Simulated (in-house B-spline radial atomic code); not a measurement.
Inner levels of polonium as electrons are removed. A shift is the extra binding of the orbital against the neutral atom ([Xe] 4f14 5d10 6s2 6p4). Computed with an all-electron radial atomic-structure program (B-spline basis): non-relativistic Hartree-Fock, average of the configuration, point nuclei.

This level leaves out relativity, spin-orbit splitting included, which matters for heavy ions.

```json
{"ion": "Po7+", "configuration": "[Xe] 4f14 5d9", "shift of 3d (eV)": "88.739", "shift of 4s (eV)": "87.975", "shift of 1s (eV)": "89.48", "radius of 3d (bohr)": "0.1573", "radius of 4s (bohr)": "0.41113", "radius of 1s (bohr)": "0.018014", "Σ<r²> (bohr²)": "27.275"}
{"ion": "Po8+", "configuration": "[Xe] 4f14 5d8", "shift of 3d (eV)": "111.66", "shift of 4s (eV)": "110.48", "shift of 1s (eV)": "112.66", "radius of 3d (bohr)": "0.1573", "radius of 4s (bohr)": "0.41104", "radius of 1s (bohr)": "0.018014", "Σ<r²> (bohr²)": "25.336"}
{"ion": "Po9+", "configuration": "[Xe] 4f14 5d7", "shift of 3d (eV)": "?", "shift of 4s (eV)": "?", "shift of 1s (eV)": "?", "radius of 3d (bohr)": "?", "radius of 4s (bohr)": "?", "radius of 1s (bohr)": "?", "Σ<r²> (bohr²)": "?"}
{"ion": "Po10+", "configuration": "[Xe] 4f14 5d6", "shift of 3d (eV)": "160.17", "shift of 4s (eV)": "157.92", "shift of 1s (eV)": "161.88", "radius of 3d (bohr)": "0.15728", "radius of 4s (bohr)": "0.41083", "radius of 1s (bohr)": "0.018014", "Σ<r²> (bohr²)": "21.863"}
{"ion": "Po11+", "configuration": "[Xe] 4f14 5d5", "shift of 3d (eV)": "185.7", "shift of 4s (eV)": "182.78", "shift of 1s (eV)": "187.86", "radius of 3d (bohr)": "0.15728", "radius of 4s (bohr)": "0.4107", "radius of 1s (bohr)": "0.018014", "Σ<r²> (bohr²)": "20.293"}
{"ion": "Po12+", "configuration": "[Xe] 4f14 5d4", "shift of 3d (eV)": "?", "shift of 4s (eV)": "?", "shift of 1s (eV)": "?", "radius of 3d (bohr)": "?", "radius of 4s (bohr)": "?", "radius of 1s (bohr)": "?", "Σ<r²> (bohr²)": "?"}
{"ion": "Po13+", "configuration": "[Xe] 4f14 5d3", "shift of 3d (eV)": "239.18", "shift of 4s (eV)": "234.64", "shift of 1s (eV)": "242.47", "radius of 3d (bohr)": "0.15726", "radius of 4s (bohr)": "0.41039", "radius of 1s (bohr)": "0.018014", "Σ<r²> (bohr²)": "17.423"}
{"ion": "Po14+", "configuration": "[Xe] 4f14 5d2", "shift of 3d (eV)": "267.1", "shift of 4s (eV)": "261.61", "shift of 1s (eV)": "271.05", "radius of 3d (bohr)": "0.15725", "radius of 4s (bohr)": "0.4102", "radius of 1s (bohr)": "0.018014", "Σ<r²> (bohr²)": "16.105"}
{"ion": "Po15+", "configuration": "[Xe] 4f14 5d1", "shift of 3d (eV)": "?", "shift of 4s (eV)": "?", "shift of 1s (eV)": "?", "radius of 3d (bohr)": "?", "radius of 4s (bohr)": "?", "radius of 1s (bohr)": "?", "Σ<r²> (bohr²)": "?"}
{"ion": "Po16+", "configuration": "[Xe] 4f14", "shift of 3d (eV)": "325.22", "shift of 4s (eV)": "317.5", "shift of 1s (eV)": "330.73", "radius of 3d (bohr)": "0.15722", "radius of 4s (bohr)": "0.40979", "radius of 1s (bohr)": "0.018014", "Σ<r²> (bohr²)": "13.665"}
{"ion": "Po17+", "configuration": "[Kr] 4d10 4f14 5s2 5p5", "shift of 3d (eV)": "357.15", "shift of 4s (eV)": "347.97", "shift of 1s (eV)": "364.49", "radius of 3d (bohr)": "0.1572", "radius of 4s (bohr)": "0.40954", "radius of 1s (bohr)": "0.018014", "Σ<r²> (bohr²)": "12.672"}
{"ion": "Po18+", "configuration": "[Kr] 4d10 4f14 5s2 5p4", "shift of 3d (eV)": "389.69", "shift of 4s (eV)": "378.94", "shift of 1s (eV)": "398.97", "radius of 3d (bohr)": "0.15718", "radius of 4s (bohr)": "0.40928", "radius of 1s (bohr)": "0.018014", "Σ<r²> (bohr²)": "11.715"}
{"ion": "Po19+", "configuration": "[Kr] 4d10 4f14 5s2 5p3", "shift of 3d (eV)": "422.82", "shift of 4s (eV)": "410.4", "shift of 1s (eV)": "434.16", "radius of 3d (bohr)": "0.15716", "radius of 4s (bohr)": "0.409", "radius of 1s (bohr)": "0.018014", "Σ<r²> (bohr²)": "10.792"}
{"ion": "Po20+", "configuration": "[Kr] 4d10 4f14 5s2 5p2", "shift of 3d (eV)": "456.54", "shift of 4s (eV)": "442.34", "shift of 1s (eV)": "470.05", "radius of 3d (bohr)": "0.15714", "radius of 4s (bohr)": "0.4087", "radius of 1s (bohr)": "0.018014", "Σ<r²> (bohr²)": "9.8999"}
{"ion": "Po21+", "configuration": "[Kr] 4d10 4f14 5s2 5p1", "shift of 3d (eV)": "490.84", "shift of 4s (eV)": "474.76", "shift of 1s (eV)": "506.64", "radius of 3d (bohr)": "0.15712", "radius of 4s (bohr)": "0.40839", "radius of 1s (bohr)": "0.018014", "Σ<r²> (bohr²)": "9.0377"}
{"ion": "Po22+", "configuration": "[Kr] 4d10 4f14 5s2", "shift of 3d (eV)": "525.72", "shift of 4s (eV)": "507.65", "shift of 1s (eV)": "543.92", "radius of 3d (bohr)": "0.1571", "radius of 4s (bohr)": "0.40807", "radius of 1s (bohr)": "0.018014", "Σ<r²> (bohr²)": "8.2034"}
{"ion": "Po23+", "configuration": "[Kr] 4d10 4f14 5s1", "shift of 3d (eV)": "561.77", "shift of 4s (eV)": "540.96", "shift of 1s (eV)": "582.06", "radius of 3d (bohr)": "0.15708", "radius of 4s (bohr)": "0.40828", "radius of 1s (bohr)": "0.018014", "Σ<r²> (bohr²)": "7.4352"}
{"ion": "Po24+", "configuration": "[Kr] 4d10 4f14", "shift of 3d (eV)": "598.37", "shift of 4s (eV)": "574.7", "shift of 1s (eV)": "620.85", "radius of 3d (bohr)": "0.15705", "radius of 4s (bohr)": "0.40808", "radius of 1s (bohr)": "0.018014", "Σ<r²> (bohr²)": "6.6897"}
{"ion": "Po25+", "configuration": "[Kr] 4d10 4f13", "shift of 3d (eV)": "657.76", "shift of 4s (eV)": "625.77", "shift of 1s (eV)": "678.72", "radius of 3d (bohr)": "0.15699", "radius of 4s (bohr)": "0.40628", "radius of 1s (bohr)": "0.018014", "Σ<r²> (bohr²)": "6.3868"}
{"ion": "Po26+", "configuration": "[Kr] 4d10 4f12", "shift of 3d (eV)": "718.66", "shift of 4s (eV)": "677.74", "shift of 1s (eV)": "738.11", "radius of 3d (bohr)": "0.15692", "radius of 4s (bohr)": "0.40444", "radius of 1s (bohr)": "0.018014", "Σ<r²> (bohr²)": "6.0987"}
```

Fill in the row of Po9+.

shift of 3d (eV): 135.48; shift of 4s (eV): 133.81; shift of 1s (eV): 136.81; radius of 3d (bohr): 0.15729; radius of 4s (bohr): 0.41094; radius of 1s (bohr): 0.018014; Σ<r²> (bohr²): 23.539.

Fill in the row of Po12+.

shift of 3d (eV): 212.04; shift of 4s (eV): 208.36; shift of 1s (eV): 214.73; radius of 3d (bohr): 0.15727; radius of 4s (bohr): 0.41055; radius of 1s (bohr): 0.018014; Σ<r²> (bohr²): 18.816.

Fill in the row of Po15+.

shift of 3d (eV): 295.78; shift of 4s (eV): 289.23; shift of 1s (eV): 300.48; radius of 3d (bohr): 0.15723; radius of 4s (bohr): 0.41001; radius of 1s (bohr): 0.018014; Σ<r²> (bohr²): 14.854.

Cost: 21 timed runs behind this took 0.06 to 0.27 s of wall time each (median 0.08 s), on one thread (processor not recorded).
